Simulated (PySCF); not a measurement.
Lowest singlet excitation (eV) of eight silicon and germanium compounds: TDA-PBE beside TDA-CAM-B3LYP, computed with PySCF for isolated molecules in the bases named; differences from unrounded values. The eight are the first of their class met in an unordered collection, after screening for sound electronic states; none was chosen by its value. Each molecule has one DFT geometry for both levels.

| molecule | basis | TDA-CAM-B3LYP | TDA-PBE | difference |
|---|---|---|---|---|
| Ge(F)3(SH) (F₃GeHS), SMILES [F][Ge]([F])([F])[SH] | def2-SVPD | 5.53 | 4.93 | -0.60 |
| C4H13NSi, SMILES CCN[C@H](C)[SiH3] | def2-SVPD | 5.88 | 4.79 | -1.09 |
| CH8O3Si2, SMILES C[Si](O)(O)[SiH2]O | def2-SVPD | 6.27 | 5.39 | -0.88 |
| Si(OMe)2 (C₂H₆O₂Si), SMILES CO[Si]OC (connectivity only; charge and spin as stated), neutral, multiplicity 1 | def2-SVPD | 5.32 | 4.90 | -0.42 |
| CH8GeOSi, SMILES O[CH2][GeH2][SiH3] | def2-SVPD | 6.28 | 5.34 | -0.94 |
| CH10ClNSi3, SMILES [Si@@](C)([SiH2][SiH3])(Cl)N | def2-SVPD | 6.60 | 5.67 | -0.93 |
| C₃H₄ClNSi, SMILES [Si@@H]1(Cl)C=CN=C1 | def2-SVPD | 3.42 | 2.81 | -0.61 |
| C₄H₉NSi, SMILES [SiH2]1CC(C1)=NC | def2-SVPD | 5.05 | 4.57 | -0.48 |

TDA-PBE lies below TDA-CAM-B3LYP in 8 and above it in 0 of the eight; the mean signed difference is -0.74 and the largest -1.09 eV.
